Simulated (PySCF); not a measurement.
Here is a job for PySCF.
```python
from pyscf import gto, scf, dft

mol = gto.Mole()
mol.atom = '''
    H    -0.003065    0.077358    2.151395
    N    -0.001736    0.064789    1.145774
    C    -0.005442    1.142965    0.340320
    C     0.004160   -1.051983    0.356335
    C    -0.002191    0.778838   -0.965071
    C     0.004021   -0.643085   -0.948739
    H     0.007941   -2.036838    0.779934
    H    -0.003873    1.411739   -1.827310
    H     0.007859   -1.266196   -1.821507
'''
mol.basis = 'sto-3g'
mol.charge = 0
mol.spin = 1
mol.verbose = 4
mol.build()

mf = dft.UKS(mol)
mf.xc = 'tpssh'
mf.kernel()
mf.analyze()
```

What does this run give for the total energy, number of basis functions, <S^2>, dipole moment, HOMO energy, nuclear repulsion energy?


```json
{
  "total_energy": "-206.902521 Ha",
  "number_of_basis_functions": "29",
  "<S^2>": "0.761",
  "dipole_moment": "1.94 D",
  "HOMO energy": "-3.36 eV",
  "nuclear_repulsion_energy": "153.5813 Eh"
}
```

These values belong to the state on which the SCF converged, which isn't shown to be the lowest.
